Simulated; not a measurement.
Species: CBrF3, charge 0, singlet. CBrF3 (SMILES C(F)(F)(Br)F).
B3LYP-D3(BJ)/def2-TZVP minimum from the program:
```
C
F 1 1.3292
F 1 1.3292 2 108.76
F 1 1.3292 2 108.76 3 118.30
Br 1 1.9489 2 110.17 3 -120.85
```
Charge 0, spin multiplicity 1.

Hartree-Fock and MP2 correlation energies in hartree. UHF or UKS for unpaired electrons; spin-orbit terms are left out. Cores are frozen in correlated methods (noble-gas shells, and filled d and f shells in the p block). No relativity. Spin-orbit terms, left out, reach several kcal/mol for Br and I, and more for heavier atoms.

| basis | X | E(HF) | E(corr, MP2) |
|---|---|---|---|
| cc-pVTZ | 3 | -2908.77065 | -1.06796 |
| cc-pVQZ | 4 | -2908.80070 | -1.16720 |
| cc-pV5Z | 5 | -2908.80831 | withheld |

### Question
Fit E(corr) = E∞ + A/X³ to X = 3 and 4, predict X = 5, and compare with the run.

### Answer
A = (-1.06796 - (-1.16720))/(1/27 - 1/64) = 4.6348; E∞ = -1.16720 - A/64 = -1.23962; at X = 5, E∞ + A/125 = -1.20254. The run gave -1.20943, 6.89 mEh below the prediction. The same form on X = 4 and 5 gives E∞ = -1.25374, 14.12 mEh below the first estimate.
